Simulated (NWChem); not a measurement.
CH5AlCl2O; SMILES of its parts OC.[Cl][AlH][Cl]

```xyz
10

Al    -0.2132     0.2376     0.5961
H     -0.4605     0.1468     2.1481
Cl     0.4259     2.1032    -0.2493
Cl    -1.4522    -0.9456    -0.6752
C      1.7741    -1.9544    -0.0945
O      1.5294    -0.5871     0.2475
H      1.3311    -2.1967    -1.0705
H      1.3001    -2.5680     0.6805
H      2.8563    -2.1403    -0.0919
H      2.0164     0.0337    -0.3186
```
Atoms are numbered in this order, from 1.

Program: NWChem. Pople sets run with spherical d functions. Structure relaxed at the PBE0/def2-SVP level. GIAO values for the isolated, static molecule; σ is the absolute isotropic shielding, δ = σ(reference) − σ with the isolated reference molecule computed at the same levels (13C: tetramethylsilane, 1H: tetramethylsilane, 17O: water).

Task: Predict the results for B3LYP/6-311G**. Quantities: σ Al1 (ppm); δ H2 (ppm); σ Cl3 (ppm); σ Cl4 (ppm); δ C5 (ppm); δ O6 (ppm); δ H7 (rotor mean) (ppm).

Result: 
```json
{
  "σ Al1 (ppm)": "433.1",
  "δ H2 (ppm)": "4.57",
  "σ Cl3 (ppm)": "928.5",
  "σ Cl4 (ppm)": "939.2",
  "δ C5 (ppm)": "54.0",
  "δ O6 (ppm)": "46.3",
  "δ H7 (rotor mean) (ppm)": "3.81"
}
```
